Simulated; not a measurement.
Molecular dynamics of LiSi₁₆

Input:

```yaml
accuracy: low
crystal:
  lattice:
    - [0.0, 5.43, 5.43]
    - [5.43, 0.0, 5.43]
    - [5.43, 5.43, 0.0]
  atoms:
    - { symbol: Si, position: [-0.00096863, -0.00185081, 0.00388716] }
    - { symbol: Si, position: [0.12348407, 0.12274381, 0.13423954] }
    - { symbol: Si, position: [-0.00032129, -0.00100618, 0.51330338] }
    - { symbol: Si, position: [0.12128655, 0.12053385, 0.63697467] }
    - { symbol: Si, position: [-0.00586439, 0.49713735, 0.01089606] }
    - { symbol: Si, position: [0.12354992, 0.61879961, 0.1341816] }
    - { symbol: Si, position: [-0.00024481, 0.48736813, 0.51319428] }
    - { symbol: Si, position: [0.12383179, 0.61948036, 0.63651591] }
    - { symbol: Si, position: [0.49788613, -0.00665604, 0.01096927] }
    - { symbol: Si, position: [0.61962373, 0.12273441, 0.1342482] }
    - { symbol: Si, position: [0.48810392, -0.00101809, 0.51332011] }
    - { symbol: Si, position: [0.62018602, 0.12309799, 0.63661492] }
    - { symbol: Si, position: [0.49791312, 0.49713394, 0.01090454] }
    - { symbol: Si, position: [0.622281, 0.62147901, 0.13404731] }
    - { symbol: Si, position: [0.49823561, 0.49747076, 0.50614262] }
    - { symbol: Si, position: [0.62024827, 0.6194717, 0.63652822] }
    - { symbol: Li, position: [0.87099921, 0.87034321, 0.38772712] }
magnetization:
  spin_polarized: true
basis:
  ecutwfc: 250.0
kpoints:
  mp_grid: { grid: [2, 2, 2] }
hamiltonian:
  xc: pbe
  pseudopotentials: { kind: paw, paw: { folder: soft_1 } }
scf:
  occupations: { method: fermi_dirac, width: 0.02 }
  lower_state_search: "off"
  max_iter: 70
md:
  timestep: 1
  n_steps: 200
  ensemble: nvt_langevin
  temperature: 1200.0
  initial_velocities: maxwell_boltzmann
  seed: 422362
  friction: 0.01
```

Command:

```bash
$ dft run input.yaml --threads 1 --pin off --max-ram 3072MiB --backend cpu --events-out ev --progress --plain --runs-dir out
```

It starts from a relaxed structure.

Output, in part (step lines):

```
md step     0: t =     0.00 fs  T =  1129.4 K  F+E_penalty+E_count = -10375.46466586 eV  E_kin = 2.481792 eV  (11 SCF iters)
md step     1: t =     1.00 fs  T =  1185.5 K  F+E_penalty+E_count = -10375.45264354 eV  E_kin = 2.604934 eV  (6 SCF iters)
md step     2: t =     2.00 fs  T =  1162.7 K  F+E_penalty+E_count = -10375.41636737 eV  E_kin = 2.554927 eV  (6 SCF iters)
md step     3: t =     3.00 fs  T =  1153.1 K  F+E_penalty+E_count = -10375.35702798 eV  E_kin = 2.533853 eV  (6 SCF iters)
md step     4: t =     4.00 fs  T =  1143.8 K  F+E_penalty+E_count = -10375.27600514 eV  E_kin = 2.513352 eV  (5 SCF iters)
md step     5: t =     5.00 fs  T =  1076.5 K  F+E_penalty+E_count = -10375.17589185 eV  E_kin = 2.365465 eV  (5 SCF iters)
md step     6: t =     6.00 fs  T =  1113.2 K  F+E_penalty+E_count = -10375.05729932 eV  E_kin = 2.446250 eV  (5 SCF iters)
md step     7: t =     7.00 fs  T =  1050.5 K  F+E_penalty+E_count = -10374.92279116 eV  E_kin = 2.308342 eV  (5 SCF iters)
[... lines left out ...]
md step   199: t =   199.00 fs  T =  1281.9 K  F+E_penalty+E_count = -10372.04864607 eV  E_kin = 2.816869 eV  (5 SCF iters)
md step   200: t =   200.00 fs  T =  1261.0 K  F+E_penalty+E_count = -10371.97884980 eV  E_kin = 2.770912 eV  (5 SCF iters)
```

The steps, from the saved trajectory:

```tsv
time (fs)	T (K)	potential energy less start (eV)
0	1129	0.000
6	1113	0.407
12	888	1.321
18	602	2.073
24	588	2.179
30	778	1.775
36	1103	1.446
42	1019	1.597
48	992	2.106
54	868	2.552
60	856	2.712
66	937	2.547
72	1143	2.385
78	1240	2.565
84	1101	3.010
90	1172	3.126
96	1361	2.757
102	1368	2.341
108	1204	2.305
114	1288	2.539
120	903	2.909
126	961	2.995
132	1054	2.883
138	1147	2.583
144	1294	2.396
150	1203	2.577
156	998	2.797
162	1062	2.845
168	1066	2.768
174	1224	2.454
180	1439	2.072
186	1676	2.057
192	1469	2.561
198	1266	3.320
```

All steps were run. A run of 0.2 ps of so small a system gives no equilibrium averages. The plane-wave cutoff is below what these datasets need, so energies and pressures aren't converged. Limits of this set-up: coarse k mesh, a small cell, in which the defect meets its images, low accuracy level.

Mean squared displacements from the first frame to the last, about the centre of mass: Si 0.09 Å², Li 0.03 Å².

Last frame:

```xyz
17
Lattice="0.0000 5.4300 5.4300 5.4300 0.0000 5.4300 5.4300 5.4300 0.0000" Properties=species:S:1:pos:R:3
Si 0.210 0.274 -0.380
Si 1.365 1.648 1.250
Si 3.050 2.664 -0.099
Si 4.227 4.456 1.222
Si 2.683 0.010 2.631
Si 4.002 1.448 3.788
Si 5.304 3.047 2.807
Si 6.878 3.889 4.243
Si -0.188 2.934 2.541
Si 1.384 4.041 3.721
Si 2.759 5.583 2.520
Si 4.398 6.616 3.903
Si 2.415 2.935 5.296
Si 3.816 4.181 6.532
Si 5.459 5.266 5.524
Si 6.856 7.110 6.594
Li 6.937 7.016 9.348
```

Run time: 9.4 min on 1 thread of Arm Neoverse V2, with other jobs on the host, peak memory 0.41 GiB.
